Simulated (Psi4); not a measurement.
The Psi4 input:
```
memory 2 GB

molecule mol {
-1 1
C     1.524343    0.560931    0.314908
C     0.044534    0.876769    0.100162
S    -0.855375   -0.671745   -0.236502
H    -1.442752   -0.785433    0.974973
H    -0.042398    1.421991   -0.870869
H     2.053462    1.500953    0.524441
H     1.646050   -0.089133    1.189398
H     2.058378    0.073345   -0.524334
}

set {
  basis def2-sv(p)
  reference rhf
  freeze_core true
}

energy('mp2')
print_variables()
```

Predict the number of basis functions from MP2/def2-SV(P) run with Psi4.

56

Estimate the total energy that MP2/def2-SV(P) returns for this input.

-476.264361 Ha

Give the nuclear repulsion energy at the level MP2/def2-SV(P).

98.4596 Eh

What is the computed MP2 correlation energy (MP2/def2-SV(P))?

-0.3859 Eh

A gas-phase anion may not be bound at this level; its values then depend on the basis.
